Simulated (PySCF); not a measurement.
**Partial charges of `C[C@H]1CC[Si]2(CCCC2)C1`**

Compound: C9H18Si.
Numbering: `[CH3:1][C@H:2]1[CH2:3][CH2:4][Si:5]2([CH2:6][CH2:7][CH2:8][CH2:9]2)[CH2:10]1` (hydrogens: H11, H12, H13 on C1; H14 on C2; H15, H16 on C3; H17, H18 on C4; H19, H20 on C6; H21, H22 on C7; H23, H24 on C8; H25, H26 on C9; H27, H28 on C10)

Structure used (PBE0-D3(BJ)/def2-SVP), in Å, numbered top down from 1:
```
atom  x, y, z in Å
C1     3.486   -0.697    0.435
C2     2.057   -0.384    0.850
C3     1.799    1.122    1.014
C4     0.316    1.348    1.340
Si5   -0.575    0.046    0.282
C6    -2.023   -0.864    1.113
C7    -3.109   -0.900    0.026
C8    -3.049    0.409   -0.769
C9    -1.595    0.650   -1.204
C10    0.999   -0.934   -0.124
H11    3.650   -1.782    0.347
H12    3.714   -0.246   -0.546
H13    4.215   -0.304    1.161
H14    1.876   -0.850    1.838
H15    2.469    1.555    1.775
H16    2.050    1.622    0.060
H17   -0.011    2.383    1.158
H18    0.123    1.137    2.407
H19   -2.367   -0.268    1.977
H20   -1.769   -1.863    1.499
H21   -4.115   -1.072    0.443
H22   -2.911   -1.742   -0.662
H23   -3.746    0.393   -1.624
H24   -3.379    1.236   -0.115
H25   -1.351    0.022   -2.079
H26   -1.400    1.693   -1.497
H27    1.301   -0.711   -1.164
H28    0.891   -2.028   -0.054
```

Density: PBE0/pcSseg-1 (PySCF); schemes: Mulliken, IAO, Hirshfeld and ESP-fitted. Isolated species at its PBE0-D3(BJ)/def2-SVP geometry (one conformer only).

Atoms with like bonding are taken together and averaged. For which atoms does the sign change between the 4 schemes (beyond +0.03 e in one, beyond −0.03 e in another)?

C2.

Do the Mulliken, IAO, Hirshfeld and ESP-fitted schemes agree on where the charge is highest?

All schemes agree: Mulliken Si5 (+1.143); IAO Si5 (+1.028); Hirshfeld Si5 (+0.394); ESP-fitted Si5 (+0.654).

Which atoms carry the lowest charge in the Mulliken, IAO, Hirshfeld and ESP-fitted schemes?

The schemes don't all agree: Mulliken C6 (-0.574); IAO C6, C9 and C10 (-0.544); Hirshfeld C6 and C10 (-0.166); ESP-fitted C1 (-0.629).

What partial charge does each atom carry?

In e; atoms taken as equivalent share a row and are averaged (×n: the atom named and its like, n in all):

```
       atom                  environment  Mulliken     IAO  Hirshfeld  ESP-fitted
         C1                methyl carbon    -0.190  -0.406     -0.117      -0.629
         C2                sp3 CH carbon    -0.373  -0.086     -0.021      +0.427
         C3              ring CH2 carbon    -0.177  -0.244     -0.070      -0.109
         C4  sp3 carbon bound to silicon    -0.548  -0.543     -0.165      -0.411
        Si5      four-coordinate silicon    +1.143  +1.028     +0.394      +0.654
         C6  sp3 carbon bound to silicon    -0.574  -0.544     -0.166      -0.325
         C7              ring CH2 carbon    -0.226  -0.244     -0.069      +0.021
         C8              ring CH2 carbon    -0.229  -0.244     -0.069      -0.022
         C9  sp3 carbon bound to silicon    -0.571  -0.544     -0.165      -0.306
        C10  sp3 carbon bound to silicon    -0.509  -0.544     -0.166      -0.572
H11/H12/H13              methyl hydrogen    +0.109  +0.132     +0.037      +0.146
        H14             methine hydrogen    +0.120  +0.117     +0.032      -0.019
        H15           methylene hydrogen    +0.121  +0.128     +0.034      +0.045
        H16           methylene hydrogen    +0.111  +0.119     +0.032      +0.046
        H17           methylene hydrogen    +0.137  +0.141     +0.035      +0.104
        H18           methylene hydrogen    +0.138  +0.137     +0.033      +0.081
        H19           methylene hydrogen    +0.139  +0.137     +0.033      +0.070
        H20           methylene hydrogen    +0.139  +0.141     +0.035      +0.059
        H21           methylene hydrogen    +0.122  +0.131     +0.035      +0.007
        H22           methylene hydrogen    +0.116  +0.122     +0.033      +0.024
        H23           methylene hydrogen    +0.122  +0.131     +0.035      +0.014
        H24           methylene hydrogen    +0.116  +0.122     +0.033      +0.026
        H25           methylene hydrogen    +0.138  +0.137     +0.033      +0.071
        H26           methylene hydrogen    +0.139  +0.141     +0.035      +0.061
        H27           methylene hydrogen    +0.132  +0.133     +0.032      +0.119
        H28           methylene hydrogen    +0.138  +0.139     +0.034      +0.125
```

Mean size of the charges over all atoms: IAO 0.243 e, Mulliken 0.243 e, ESP-fitted 0.171 e, Hirshfeld 0.072 e. Each set sums to the total charge, 0, to within 0.001 e. The Hirshfeld scheme weights the molecular density at each point by an atom's share of the summed free-atom densities. The IAO scheme projects the occupied orbitals on a minimal set of polarised atomic orbitals and counts the electrons in each atom's part of it.

How closely do the schemes follow one another over all atoms?

Correlation coefficient and root-mean-square difference: IAO with Hirshfeld 0.99, 0.218 e; Mulliken with Hirshfeld 0.98, 0.231 e; Mulliken with IAO 0.98, 0.074 e; IAO with ESP-fitted 0.85, 0.171 e; Hirshfeld with ESP-fitted 0.84, 0.177 e; Mulliken with ESP-fitted 0.73, 0.227 e.

How many electrons does the Hirshfeld scheme count on C7?

Z − q = 6 − (-0.069) = 6.069.

Sum the charges by element, for elements with more than one atom.

```json
{"element": "C", "atoms": "9", "Mulliken": "-3.397", "IAO": "-3.401", "Hirshfeld": "-1.008", "ESP-fitted": "-1.926"}
{"element": "H", "atoms": "18", "Mulliken": "+2.254", "IAO": "+2.373", "Hirshfeld": "+0.614", "ESP-fitted": "+1.272"}
```

Timing: the PBE0/pcSseg-1 NMR shielding run behind this (28 atoms in its input) took 75 s of wall time on one thread (processor not recorded).
